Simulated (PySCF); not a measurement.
# Vertical excitation energies

Compound: C₄H₈SSi.
Structure used (GFN2-xTB), in Å, numbered top down from 1:
```
atom  x, y, z in Å
C1     2.611   -0.290   -1.160
C2     2.107    0.076   -0.131
Si3    1.237    0.684    1.383
S4    -0.377    1.944    0.719
C5    -1.116    0.944   -0.623
C6    -1.912   -0.235   -0.099
H7     3.072   -0.615   -2.048
H8     0.714   -0.469    2.115
H9     2.073    1.567    2.178
H10   -1.761    1.638   -1.161
H11   -0.308    0.623   -1.280
H12   -1.260   -0.957    0.387
H13   -2.423   -0.730   -0.923
H14   -2.656    0.102    0.620
```

Computed with PySCF 2.14.0, density-fitted response routines, TDDFT PBE0/def2-SVPD, vertical, gas phase, core orbitals frozen in the response.

**Question.** Predict the UV-vis stick spectrum at this level.

**Answer.** 

```csv
state,E (eV),E (kJ/mol),λ (nm),f,|μ| (D),"main configurations (H = HOMO, L = LUMO)"
S1,5.05,487,245.7,0.012,0.78,H→L (97%)
S2,5.68,548,218.2,0.0043,0.45,H→L+1 (91%)
S3,5.79,559,214.1,0.0043,0.44,"H→L+2 (78%), H→L+3 (12%)"
S4,6.01,580,206.2,0.0051,0.47,"H-2→L (53%), H-1→L (26%)"
S5,6.31,609,196.6,0.015,0.80,"H-2→L (27%), H-1→L (25%), H-2→L+1 (20%)"
S6,6.40,618,193.7,0.013,0.74,"H→L+3 (72%), H→L+2 (12%)"
S7,6.42,619,193.2,0.011,0.68,"H-1→L+1 (40%), H-2→L+1 (28%), H-3→L+1 (12%)"
S8,6.82,658,181.7,0.026,1.00,"H→L+4 (77%), H-3→L (10%)"
```

Triplets, Tamm–Dancoff:

```json
{"state": "T1", "E (eV)": "4.75", "λ (nm)": "261.2", "main configurations (H = HOMO, L = LUMO)": "H→L (80%)"}
{"state": "T2", "E (eV)": "4.97", "λ (nm)": "249.6", "main configurations (H = HOMO, L = LUMO)": "H-2→L+1 (22%), H-1→L (22%), H→L (13%)"}
{"state": "T3", "E (eV)": "5.30", "λ (nm)": "233.7", "main configurations (H = HOMO, L = LUMO)": "H→L+2 (72%), H→L+3 (10%)"}
```

The lowest singlet lies at 5.05 eV (246 nm, ultraviolet) and is weak; its leading configuration is HOMO→LUMO (97%). The strongest level in the table is S8 at 6.82 eV (182 nm, f = 0.026). It is the last of those listed, so stronger ones may follow. Löwdin shares by element: HOMO sulfur 71%, carbon 13% or more, silicon 8%; LUMO carbon 47% or more, silicon 21%, sulfur 15% (atoms not listed hold the other 17%). Weighted by f, the mean energy of these states is 6.25 eV. The oscillator strengths of these states sum to 0.091; summed over the whole spectrum of an exact calculation they would give the number of electrons, 62 (Thomas–Reiche–Kuhn). The listed states span 1.78 eV, and the widest gap between neighbours is 0.64 eV (S1 to S2). The window holds the lowest 8 singlets.

One conformer stands for the species.

Run time: the TDDFT PBE0/def2-SVPD run behind this (14 atoms in its input) took 21 s of wall time on one thread of Arm Neoverse V2, with a peak memory of 0.79 GiB. The host was shared with other jobs, which can slow a run.
